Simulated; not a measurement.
Question: The radon ion Rn57+, 29 electrons, occupied as [Ar] 3d10 4s1. Calculated with a radial shooting solver on a logarithmic mesh with Libxc functionals: non-relativistic Kohn-Sham, PBE, spin-polarised, spherical densities, point nucleus; open shells are filled with parallel spins first (spin-orbit coupling, left out, can overturn this in heavy ions); relativity is left out, which matters for an element this heavy. Some entries of the table are withheld. Estimate them.

| orbital | occ. | eigenvalue (eV) | <r> (bohr) | <r^2> (bohr^2) |
|---|---|---|---|---|
| 1s up | 1 | -90583.97 | 0.01759 | 0.0004133 |
| 1s down | 1 | -90582.68 | 0.01759 | 0.0004134 |
| 2s up | 1 | -18132.43 | 0.07364 | 0.006350 |
| 2s down | 1 | -18131.56 | 0.07364 | 0.006350 |
| 2p up | 3 | -17626.58 | 0.06214 | 0.004668 |
| 2p down | 3 | -17625.69 | 0.06214 | 0.004668 |
| 3s up | 1 | -6690.442 | 0.1803 | 0.03695 |
| 3s down | 1 | -6688.502 | 0.1803 | 0.03692 |
| 3p up | 3 | (1) | 0.1709 | 0.03365 |
| 3p down | 3 | (2) | 0.1709 | 0.03363 |
| 3d up | 5 | -6031.913 | (3) | 0.02539 |
| 3d down | 5 | -6030.520 | (4) | 0.02537 |
| 4s up | 1 | -3439.096 | 0.3440 | 0.1328 |
| 4s down | 0 | -3430.357 | 0.3435 | 0.1324 |

Answer: 
(1) 3p up eigenvalue (eV): -6456.801
(2) 3p down eigenvalue (eV): -6454.995
(3) 3d up <r> (bohr): 0.1481
(4) 3d down <r> (bohr): 0.1481

The run behind this took 0.12 s of wall time on one thread (processor not recorded).
